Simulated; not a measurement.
The arsenic ion As4+, 29 electrons, occupied as [Ar] 3d10 4s1. Method: scalar-relativistic Kohn-Sham, PBEsol, spin-polarised, spherical densities, finite nucleus; open shells are filled with parallel spins first; Fermi nuclear charge, rms radius 4.0968 fm; computed with a radial shooting solver on a logarithmic mesh with Libxc functionals.

Local quantities along the radius. ELF = 1/(1 + alpha^2) is the electron localisation function; alpha = (tau - tau_W)/tau_unif compares the Pauli kinetic energy density with that of the uniform gas (summed over spins); s = |grad rho|/(2 (3 pi^2)^(1/3) rho^(4/3)) is the reduced gradient; 4 pi r^2 rho is in e/bohr. tau is taken from the large components.

r (bohr),ELF,alpha,s,4 pi r^2 rho
0.002254,1.000,0.01881,0.5085,1.606
0.002935,1.000,0.01947,0.4847,2.563
0.003821,1.000,0.02068,0.4698,4.036
0.004976,0.999,0.02264,0.4629,6.243
0.006479,0.999,0.02574,0.4636,9.438
0.008437,0.999,0.03063,0.4722,13.85
0.01099,0.999,0.03861,0.4895,19.55
0.01431,0.997,0.05237,0.5175,26.26
0.01863,0.994,0.07787,0.5586,33.09
0.02426,0.983,0.1297,0.6155,38.49
0.03158,0.943,0.2455,0.6871,40.66
0.04113,0.788,0.5190,0.7527,38.83
0.05312,0.473,1.055,0.7387,34.91
0.06917,0.293,1.552,0.5456,33.01
0.09007,0.405,1.211,0.3243,37.04
0.1173,0.677,0.6910,0.3076,44.75
0.1527,0.794,0.5088,0.4326,47.33
0.1989,0.682,0.6833,0.6028,39.14
0.259,0.312,1.483,0.6160,27.59
0.3372,0.292,1.557,0.2854,25.03
0.4391,0.634,0.7592,0.2387,29.83
0.5717,0.774,0.5398,0.4091,29.09
0.7444,0.711,0.6373,0.6502,19.53
0.9694,0.454,1.097,0.9751,9.212
1.252,0.208,1.953,1.296,3.632
1.63,0.230,1.832,1.558,1.416
2.123,0.504,0.9925,2.372,0.5130
2.765,0.712,0.6366,4.869,0.1169
3.6,0.705,0.6476,13.26,0.01217
4.687,0.403,1.218,51.14,0.0004261

On this mesh the ELF has minima near r = 0.069, 0.29, 1.4 bohr, which separate the shells, and maxima near 0.15 (0.79), 0.57 (0.77), 3.2 (0.74).

Time and hardware: the calculation behind this took 0.15 s of wall time on one thread of Arm Neoverse V2. The host was shared, so the time is rough.
